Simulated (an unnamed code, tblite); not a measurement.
Cost and result up the ladder for AsH2(OEt) (C2H7AsO) (11 atoms). Charge 0, multiplicity 1. Geometry: r2SCAN-D4/def2-SVP.

```xyz
11

As   -2.127   -0.793   -0.700
H    -2.711    0.138   -1.757
H    -1.590   -1.736   -1.794
O    -0.640    0.227   -0.493
C     0.296   -0.251    0.460
C     1.351    0.817    0.653
H    -0.198   -0.483    1.427
H     0.768   -1.193    0.108
H     2.113    0.486    1.375
H     1.846    1.042   -0.304
H     0.891    1.745    1.026
```

The unnamed code on 4 threads of Arm Neoverse V1 on a shared host; xTB runs through tblite. Times are rough, summed over both states, and most runs start from the orbitals of an earlier one. PBE0-D4/def2-TZVP serves as the yardstick here, not as an exact answer. The other state is a triplet.

The xTB rows come from tblite.

xTB has no spin-polarisation term.

| level | functions | wall time | vertical triplet (eV) | difference from PBE0-D4/def2-TZVP (eV) |
| --- | --- | --- | --- | --- |
| GFN2-xTB | 28 | - | 6.04 | 1.72 |
| GFN1-xTB | 35 | - | 5.84 | 1.52 |
| PBE-D4/def2-TZVP | 183 | 4.6 s | 4.15 | -0.17 |
| PBE0-D4/def2-TZVP | 183 | 7 s | 4.32 | 0.00 |
| r2SCAN-D4/def2-TZVP | 183 | 11 s | 4.23 | -0.09 |
